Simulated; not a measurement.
Am3+, configuration [Xe] 4f14 5d10 5f6 6s1 6p6 6d1 (not the ground configuration). Method: scalar-relativistic Kohn-Sham, BP86, spin-polarised, spherical densities, finite nucleus; open shells are filled with parallel spins first (spin-orbit coupling, left out, can overturn this in heavy ions); Fermi nuclear charge, rms radius 5.9048 fm; computed with a radial shooting solver on a logarithmic mesh with Libxc functionals.

Local quantities along the radius. ELF = 1/(1 + alpha^2) is the electron localisation function; alpha = (tau - tau_W)/tau_unif compares the Pauli kinetic energy density with that of the uniform gas (summed over spins); r v_xc is r times the local exchange-correlation potential of spin up (hartree bohr); 4 pi r^2 rho is in e/bohr; s = |grad rho|/(2 (3 pi^2)^(1/3) rho^(4/3)) is the reduced gradient. tau is taken from the large components.

r (bohr)    ELF    alpha   r v_xc  4 pi r^2 rho       s
0.001535  0.999  0.02642  -0.2154         43.80  0.7869
0.001786  0.999  0.02952  -0.2335         51.96  0.7484
0.00208   0.999  0.03345  -0.2535         61.13  0.7174
0.002421  0.999  0.03853  -0.2752         71.25  0.6933
0.002796  0.998  0.04480  -0.2973         81.54  0.6768
0.003255  0.997  0.05359  -0.3220         92.88  0.6657
0.00379   0.996  0.06561  -0.3478         104.3  0.6611
0.004412  0.993  0.08246  -0.3743         115.1  0.6628
0.005136  0.989   0.1067  -0.4007         124.8  0.6709
0.005979  0.980   0.1424  -0.4264         132.3  0.6849
0.00696   0.963   0.1963  -0.4504         137.2  0.7040
0.008103  0.928   0.2794  -0.4721         138.7  0.7256
0.009433  0.857   0.4080  -0.4908         136.9  0.7448
0.01098   0.734   0.6018  -0.5063         132.5  0.7518
0.01278   0.569   0.8698  -0.5194         126.8  0.7310
0.01488   0.421    1.172  -0.5323         122.3  0.6656
0.01733   0.343    1.383  -0.5484         121.7  0.5526
0.02017   0.349    1.366  -0.5761         127.1  0.4215
0.02348   0.433    1.144  -0.6301         139.5  0.3219
0.02734   0.566   0.8751  -0.7069         156.9  0.2823
0.03182   0.684   0.6802  -0.7842         174.7  0.2971
0.03705   0.742   0.5903  -0.8460         186.6  0.3463
0.04313   0.729   0.6100  -0.8854         187.4  0.4098
0.05021   0.633   0.7607  -0.9013         176.7  0.4637
0.05845   0.473    1.055  -0.8998         160.7  0.4673
0.06751   0.362    1.327  -0.8991         150.3  0.3886
0.07859   0.376    1.288  -0.9498         152.4  0.2610
0.09149   0.515   0.9706   -1.071         166.8  0.2008
0.1065    0.660   0.7182   -1.187         180.9  0.2389
0.124     0.702   0.6508   -1.246         178.8  0.3323
0.1444    0.607   0.8045   -1.233         156.3  0.4291
0.168     0.400    1.224   -1.174         127.7  0.4396
0.1956    0.312    1.486   -1.161         113.6  0.2868
0.2278    0.450    1.105   -1.306         120.6  0.1574
0.2651    0.650   0.7343   -1.461         132.6  0.1936
0.3087    0.717   0.6282   -1.523         127.7  0.3159
0.3593    0.641   0.7477   -1.466         101.8  0.4613
0.4183    0.433    1.145   -1.329         70.50  0.5539
0.487     0.299    1.530   -1.226         50.75  0.4563
0.5669    0.416    1.184   -1.297         44.71  0.2953
0.66      0.617   0.7880   -1.406         42.80  0.3064
0.7684    0.648   0.7367   -1.437         37.22  0.4158
0.8945    0.543   0.9175   -1.400         28.39  0.5231
1.041     0.422    1.171   -1.346         20.41  0.5607
1.212     0.403    1.217   -1.318         15.20  0.5310
1.411     0.483    1.034   -1.297         11.84  0.5386
1.63      0.554   0.8974   -1.250         9.034  0.6391
1.897     0.543   0.9181   -1.158         6.081  0.8451
2.209     0.428    1.157   -1.025         3.513   1.167
2.572     0.249    1.736  -0.8656         1.721   1.657
2.994     0.104    2.933  -0.6925        0.7166   2.412
3.485     0.035    5.282  -0.5118        0.2558   3.619
4.057     0.010    9.953  -0.3409       0.07846   5.667
4.723     0.002    20.34  -0.2502       0.02034   9.444
5.499     0.000    48.31  -0.2436      0.004257   17.29
6.401     0.000    143.3  -0.2093     0.0006626   35.76

On this mesh the ELF has minima near r = 0.017, 0.068, 0.20, 0.49, 1.2 bohr, which separate the shells, and maxima near 0.037 (0.74), 0.12 (0.70), 0.31 (0.72), 0.77 (0.65), 1.6 (0.55).

Self-consistent cycle (total energy in hartree, residual of the potential): 1: -30340.45696, 2e+01; 2: -30362.38136, 1e+01; 3: -30366.16962, 1e+00; 4: -30365.64821, 8e-01; 5: -30365.73012, 3e-01; 6: -30365.75346, 6e-02; 7: -30365.75488, 4e-03; 8: -30365.75489, 4e-03; 9: -30365.75491, 2e-04; 10: -30365.75491, 1e-04; 11: -30365.75491, 3e-05; 12: -30365.75491, 1e-07; 13: -30365.75491, 6e-08; 14: -30365.75491, 1e-08.

Time and hardware: the calculation behind this took 0.44 s of wall time on one thread of Arm Neoverse N1. The host was shared, so the time is rough.
